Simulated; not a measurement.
Question: Calculated with a radial shooting solver on a logarithmic mesh with Libxc functionals: scalar-relativistic Kohn-Sham, LDA (Slater exchange, Perdew-Wang correlation), spin-polarised, spherical densities, finite nucleus; Fermi nuclear charge, rms radius of each element as measured or else 0.836 A^(1/3) + 0.57 fm. Response by self-consistent Sternheimer equations with the Hartree and adiabatic LDA kernel, the relativistic mass of each level held fixed and spin-orbit coupling left out. For heavy and open-shell atoms this level of theory can miss by tens of per cent. Estimate the static dipole polarisabilities of Te4+ ([Kr] 4d10 5s2) and Sb3+ ([Kr] 4d10 5s2) and the C6 coefficients of the three pairs.

Answer: alpha = 7.401 and 10.01 bohr^3; C6 = 30.71 (Te4+-Te4+), 38.23 (Te4+-Sb3+), 47.80 (Sb3+-Sb3+) hartree bohr^6.

Two timed runs behind this took 1.2 s of wall time each, on one thread (processor not recorded).
